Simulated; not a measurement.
OsCpCl(PF3)2 (C₅H₅ClF₆OsP₂): single points at one geometry.

```yaml
crystal:
  periodic: [false, false, false]
  atoms:
    - {symbol: Os, position_ang: [0.287873, 0.035113, -0.259259]}
    - {symbol: C, position_ang: [0.962243, -1.143250, 1.560181]}
    - {symbol: C, position_ang: [-0.457016, -0.834062, 1.629806]}
    - {symbol: C, position_ang: [-0.598428, 0.596787, 1.683842]}
    - {symbol: C, position_ang: [0.733452, 1.179817, 1.649832]}
    - {symbol: C, position_ang: [1.670650, 0.100797, 1.561888]}
    - {symbol: H, position_ang: [1.407907, -2.143212, 1.518261]}
    - {symbol: H, position_ang: [-1.271785, -1.565523, 1.688754]}
    - {symbol: H, position_ang: [-1.542569, 1.145636, 1.785885]}
    - {symbol: H, position_ang: [0.979022, 2.247318, 1.682916]}
    - {symbol: H, position_ang: [2.754309, 0.212730, 1.432601]}
    - {symbol: Cl, position_ang: [2.237530, 0.328106, -1.671096]}
    - {symbol: P, position_ang: [-0.735275, 1.570140, -1.463108]}
    - {symbol: F, position_ang: [-0.171069, 3.072945, -1.443078]}
    - {symbol: F, position_ang: [-2.256546, 1.932159, -1.078726]}
    - {symbol: F, position_ang: [-0.935032, 1.412683, -3.044978]}
    - {symbol: P, position_ang: [-0.520555, -1.577342, -1.516166]}
    - {symbol: F, position_ang: [0.131140, -2.073098, -2.892295]}
    - {symbol: F, position_ang: [-2.041402, -1.486749, -2.037953]}
    - {symbol: F, position_ang: [-0.634459, -3.011013, -0.787300]}
basis:
  gaussian: {orbitals: def2-TZVP, initial_orbitals: start.molden}
hamiltonian: {xc: r2scan, dispersion: d4}
scf: {omitted_lower_state_checks: [starts]}
output: {forces: true, orbitals: {seedname: orbitals}}
```

The file start.molden holds the orbitals of an earlier run on this structure, at another level or in another basis.

```sh
$ dft run in.yaml --threads 6 --pin off --events-out ev --progress --plain --max-ram 7833MiB
```

It prints (some lines left out):

```
Functional definition: r2SCAN
  name "r2SCAN"
  cite "Furness, Kaplan, Ning, Perdew & Sun, J. Phys. Chem. Lett. 11, 8208 (2020) doi:10.1021/acs.jpclett.0c02405"
  cite "Furness, Kaplan, Ning, Perdew & Sun, J. Phys. Chem. Lett. 11, 9248 (2020) doi:10.1021/acs.jpclett.0c03077"
  parent r2scan
  parameter k0 = 0.174
  parameter k1 = 0.065
  parameter a1 = 4.9479
  exchange = r2scan_x(k0 = k0, k1 = k1, a1 = a1)
  correlation = r2scan_c
these checks for a lower state are left out or cut short: starts
3204 factors; their error is unknown
mean field evaluation 1: about -55146.2184 eV, gradient 1.2e1 eV
mean field evaluation 2: about -55146.3482 eV, gradient 1.8e-1 eV
mean field evaluation 4: about -55146.2928 eV, gradient 1.2e-3 eV
mean field -55146.29275468 eV, -2026.5888792347 hartree, gradient 2.8e-5 eV, S^2 0.000000; 0 other end points of the search recorded, 0 dependent functions left out
the calculation of the forces begins
reference -55146.29276828 eV, -2026.5888797345 hartree; 76, 76 occupied and 446, 446 virtual orbitals, 3204 factors
Total energy: -55146.54310247 eV, -2026.5980793463 hartree
Atom 0 at     0.287873     0.035113    -0.259259 Å, force    -0.241779     0.025085    -0.687242 eV/Å
Atom 1 at     0.962243    -1.143250     1.560181 Å, force     0.042466     0.004696    -0.014127 eV/Å
Atom 2 at    -0.457016    -0.834062     1.629806 Å, force    -0.041158    -0.019254     0.071914 eV/Å
Atom 3 at    -0.598428     0.596787     1.683842 Å, force    -0.049705    -0.003369     0.049052 eV/Å
Atom 4 at     0.733452     1.179817     1.649832 Å, force     0.061040    -0.007260    -0.021108 eV/Å
Atom 5 at     1.670650     0.100797     1.561888 Å, force     0.021981     0.003493     0.015959 eV/Å
Atom 6 at     1.407907    -2.143212     1.518261 Å, force    -0.236902     0.535065     0.006910 eV/Å
Atom 7 at    -1.271785    -1.565523     1.688754 Å, force     0.433175     0.397371    -0.047633 eV/Å
Atom 8 at    -1.542569     1.145636     1.785885 Å, force     0.507037    -0.297227    -0.066459 eV/Å
Atom 9 at     0.979022     2.247318     1.682916 Å, force    -0.132575    -0.569248    -0.033851 eV/Å
Atom 10 at     2.754309     0.212730     1.432601 Å, force    -0.585200    -0.060042     0.046089 eV/Å
Atom 11 at     2.237530     0.328106    -1.671096 Å, force    -0.138471    -0.016811     0.121434 eV/Å
Atom 12 at    -0.735275     1.570140    -1.463108 Å, force    -0.735991     1.073438    -0.786243 eV/Å
Atom 13 at    -0.171069     3.072945    -1.443078 Å, force    -0.578776    -1.358046    -0.066517 eV/Å
Atom 14 at    -2.256546     1.932159    -1.078726 Å, force     1.364980    -0.269507    -0.420811 eV/Å
Atom 15 at    -0.935032     1.412683    -3.044978 Å, force     0.162241     0.212846     1.527722 eV/Å
Atom 16 at    -0.520555    -1.577342    -1.516166 Å, force    -0.610267    -1.162965    -0.707118 eV/Å
Atom 17 at     0.131140    -2.073098    -2.892295 Å, force    -0.674813     0.452544     1.321791 eV/Å
Atom 18 at    -2.041402    -1.486749    -2.037953 Å, force     1.382439    -0.168854     0.425210 eV/Å
Atom 19 at    -0.634459    -3.011013    -0.787300 Å, force     0.050277     1.228043    -0.734971 eV/Å
Dipole moment:    -0.277442    -0.057563     1.215794 e Å
Checks for a lower state left out: starts
```

Hardware: 6 threads of Intel Xeon on a shared host. Wall time 44 s, peak host memory 1.9 GiB.

As the first input, with `hamiltonian: {xc: pbe, dispersion: d4}`, `output: {orbitals: {seedname: orbitals}}` (abridged; 24 s):

```
Functional definition: PBE
mean field -55122.30817979 eV, -2025.7074623648 hartree, gradient 2.1e-5 eV, S^2 0.000000
Total energy: -55123.24967065 eV, -2025.7420615156 hartree
Checks for a lower state left out: starts
```

First input, but with `gaussian: {orbitals: def2-SVP, initial_orbitals: start.molden}`, `hamiltonian: {xc: pbe0, dispersion: d4}`, `output: {orbitals: {seedname: orbitals}}` (abridged; 17 s):

```
Functional definition: PBE0
mean field -55084.85141489 eV, -2024.3309516439 hartree, gradient 4.0e-5 eV, S^2 0.000000
Total energy: -55085.67253910 eV, -2024.3611274021 hartree
Checks for a lower state left out: starts
```

First input, but with `gaussian: {orbitals: def2-SVP, initial_orbitals: start.molden}`, `correlation: {method: mp2}`, `output: {orbitals: {seedname: orbitals}}` and without the key `hamiltonian` (abridged; 20 s):

```
Functional definition: HF
mean field -54938.40746559 eV, -2018.9492357703 hartree, gradient 2.7e-6 eV, S^2 0.000000
26 core orbitals not correlated: weight in the atoms' cores, before any rotation towards them, 1.000 or more for the frozen orbitals, at most 0.000 for the correlated occupied ones
second order -71.69708871 eV of doubles, -0.00000000 eV of singles
Total energy: -55010.10455430 eV, -2021.5840551825 hartree
Checks for a lower state left out: starts
```

First input, but with `gaussian: {orbitals: def2-SVP, initial_orbitals: start.molden}`, `hamiltonian: {xc: pbe, dispersion: d4}`, `output: {orbitals: {seedname: orbitals}}` (abridged; 10 s):

```
Functional definition: PBE
mean field -55083.76642893 eV, -2024.2910791453 hartree, gradient 2.1e-5 eV, S^2 0.000000
Total energy: -55084.70791808 eV, -2024.3256782333 hartree
Checks for a lower state left out: starts
```

First input, but with `hamiltonian: {xc: pbe0, dispersion: d4}`, `output: {orbitals: {seedname: orbitals}}` (abridged; 63 s):

```
Functional definition: PBE0
mean field -55123.29071455 eV, -2025.7435698512 hartree, gradient 2.5e-5 eV, S^2 0.000000
Total energy: -55124.11183952 eV, -2025.7737456373 hartree
Checks for a lower state left out: starts
```

Geometry: PBE-D4/def2-SVP.

In the def2 sets Os takes a core potential; there is no spin–orbit coupling. Correlated methods freeze 26 core orbitals; core or outer-core shells of Os are correlated, in sets that lack core-valence functions.
